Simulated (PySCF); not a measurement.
hydrogen atom (H), doublet.

PySCF was given this input:
```python
from pyscf import gto, scf, dft, solvent

mol = gto.Mole()
mol.atom = '''
    H     0.000000    0.000000    0.000000
'''
mol.basis = 'cc-pvdz'
mol.charge = 0
mol.spin = 1
mol.verbose = 4
mol.build()

mf = dft.UKS(mol)
mf.xc = 'pbe'
mf = mf.PCM()
mf.with_solvent.method = 'C-PCM'
mf.with_solvent.eps = 7.4257
mf.kernel()
mf.analyze()
```

Problem. What does this run give for the dipole moment, HOMO energy, <S^2>, number of basis functions?

Solution. 
```
Item                          Value
-------------------------  --------
dipole moment                0.00 D
HOMO energy                -7.26 eV
<S^2>                         0.750
number of basis functions         5
```

These values belong to the state on which the SCF converged, which isn't shown to be the lowest.
